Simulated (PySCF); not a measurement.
Structure problem from calculated spectra and properties.

Formula: C5H15NSi2.

| Property | Result |
| --- | --- |
| Rotational structure | rotational constants A, B, C: 1.635, 1.089, 0.828 GHz [PBE0-D3(BJ)/def2-SVP] |
| Polarisability | 122.5 au [CAM-B3LYP/def2-SVPD] |
| Dipole | 1.23 D [CAM-B3LYP/def2-SVPD] |
| 13C NMR | chemical shifts (computed TMS as zero) by class: 163.8 (1 C), 157.3 (1 C), 39.8 (2 C), -6.6 (1 C) ppm [GIAO PBE0/pcSseg-1] |
| XPS | Si2p3/2 106.1, Si2p3/2 106.4, C1s 289.7, C1s 289.8, C1s 289.9, C1s 291.4 (×2), N1s 404.1, Si1s 1845.9, Si1s 1846.2 eV [ΔSCF SCAN, pcX-2 on the ionised atom, pcseg-1 elsewhere, spin-free X2C, 2p3/2 from a spin–orbit splitting computed afterwards within the 2p shell] |
| UV, first state | lowest singlet excitation: 4.90 eV (253 nm, f = 0.003) [TDDFT CAM-B3LYP/def2-SVPD] |
| Triplet | lowest triplet excitation (Tamm–Dancoff): 3.85 eV [TDA CAM-B3LYP/def2-SVPD] |
| Valence photoelectron | vertical ionisation energy: 8.24 eV [ΔSCF CAM-B3LYP/def2-SVPD] |
| UV, strongest line | among the 10 lowest singlet transitions: S4 at 6.34 eV (195 nm, f = 0.244) [TDDFT CAM-B3LYP/def2-SVPD] |
| 1H NMR | chemical shifts (computed TMS as zero) by class: 7.45 (1 H), 7.10 (1 H), 4.76 (2 H), 4.30 (2 H), 2.43 (6 H), 0.20 (3 H) ppm [GIAO PBE0/pcSseg-1] |

The electronic properties come from PySCF, for the isolated species, density fitting. Levels stand in brackets. Geometry: PBE0-D3(BJ)/def2-SVP, one conformer, isolated molecule. NMR values are class means; diastereotopic atoms form classes of their own.

Question: Give a SMILES that accounts for the data.

Answer: Numbering: `[CH3:1][SiH2:2]/[CH:3]=[CH:4]\[SiH2:5][N:6]([CH3:7])[CH3:8]`. Its formula, C5H15NSi2, gives 1 degree of unsaturation: 0 rings and 1 π bond in the structure found. 5 carbons fall into 4 classes; from least to most shielded: alkene CH carbon [C3] (163.8 ppm), alkene CH carbon [C4] (157.3 ppm), N-methyl carbon [C7/C8] (39.8 ppm, 2 C), Si-methyl carbon [C1] (-6.6 ppm). Hydrogen classes from least to most shielded: 1 H on an alkene CH carbon, C3 (7.45 ppm), 1 H on an alkene CH carbon, C4 (7.10 ppm), 2 H on an SiH2 silicon, Si5 (4.76 ppm), 2 H on an SiH2 silicon, Si2 (4.30 ppm), 6 H on 2 N-methyl carbons, C7/C8 (2.43 ppm, a mean of values up to 0.7 ppm apart in this geometry), 3 H on an Si-methyl carbon, C1 (0.20 ppm). The core levels belong to: Si2p3/2 106.1 eV, SiH2 silicon [Si2]; Si2p3/2 106.4 eV, SiH2 silicon [Si5]; C1s 289.7 eV, alkene CH carbon [C4]; C1s 289.8 eV, alkene CH carbon [C3]; C1s 289.9 eV, Si-methyl carbon [C1]; C1s 291.4 eV, N-methyl carbon [C7/C8]; N1s 404.1 eV, silicon-bound nitrogen [N6]; Si1s 1845.9 eV, SiH2 silicon [Si2]; Si1s 1846.2 eV, SiH2 silicon [Si5]. One atom of each topological class was ionised and stands for its class. The first electron is taken from the HOMO, whose largest Löwdin shares are 0.53 on the silicon-bound nitrogen, 0.09 on an N-methyl carbon, 0.08 on an N-methyl carbon and 0.07 on an SiH2 silicon. The optimised geometry has point group C1 and is an asymmetric top. Structure: `C[SiH2]/C=C\[SiH2]N(C)C`. Computed isomers that give other values at the same levels: `CN(C)[C@H]1CC[SiH2][SiH2]1` (core binding energies: Si2p3/2 105.9, Si2p3/2 106.0, C1s 290.0, C1s 290.3, C1s 290.5, C1s 291.1 (×2), N1s 404.4, Si1s 1845.5, Si1s 1845.7 eV); `C/C=C\C[SiH2][SiH2]NC` (13C chemical shifts (computed TMS as zero) by class: 134.4 (1 C), 131.8 (1 C), 33.1 (1 C), 15.3 (1 C), 9.8 (1 C) ppm); `C/C=C/C[SiH2][SiH2]NC` (13C chemical shifts (computed TMS as zero) by class: 136.3 (1 C), 132.2 (1 C), 33.0 (1 C), 20.8 (1 C), 16.1 (1 C) ppm). The assignments are read from this structure; whether some other isomer fits the data as well wasn't checked.

The values belong to the conformer `[CH3:1][SiH2:2]/[CH:3]=[CH:4]\[SiH2:5][N:6]([CH3:7])[CH3:8]`: C1–Si2–C3–C4 -99°, C3–C4–Si5–N6 48°, C4–Si5–N6–C7 -144°.

Timing: 7 timed runs behind this (inputs of 23 atoms) took 22 s to 3.4 min of wall time each (median 2.6 min), on one thread of various AMD EPYC, Arm Neoverse and Intel Xeon processors. Among them: PBE0/pcSseg-1 NMR shielding (3 runs), 22 to 81 s each; TDDFT CAM-B3LYP/def2-SVPD, 3.3 min; PBE0-D3(BJ)/def2-SVP geometry optimisation, 3.4 min. This isn't a like-for-like benchmark. The hosts were shared with other jobs.
